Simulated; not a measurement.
Values are calculated unless marked as measured or tabulated.
Er, configuration [Xe] 4f12 6s2.

Level of theory: scalar-relativistic Kohn-Sham, LDA (Slater exchange, Perdew-Wang correlation), spin-unpolarised, spherical densities, finite nucleus; Fermi nuclear charge, rms radius 5.2516 fm (a radial shooting solver on a logarithmic mesh with Libxc functionals).

Energy parts (hartree):
total: -13076.7808
kinetic: 14170.9966
electron-nucleus: -32098.4187
Hartree: 5119.9894
exchange-correlation: -269.3481

Orbitals (lengths in bohr, moments of r in powers of bohr; <r^-3> diverges for s and p1/2):
orbital  occ.  eigenvalue (hartree)  <r^-3>
1s          2             -2106.121       -
2s          2             -353.8794       -
2p          6             -313.1802   14310
3s          2             -79.27094       -
3p          6             -66.88565    3082
3d         10             -51.33431   409.3
4s          2             -15.61388       -
4p          6             -11.53709   697.9
4d         10              -6.07130   77.74
4f         12              -0.12358   10.58
5s          2              -1.91136       -
5p          6              -0.97508   85.90
6s          2              -0.14648       -

The highest occupied level is 4f at -3.363 eV. The density falls to 0.001 e/bohr^3 at r = 5.08 bohr. The electron density at the nucleus is 9.16e+05 e/bohr^3 (large components only).

Run time: the calculation behind this took 0.14 s on one thread (processor not recorded).
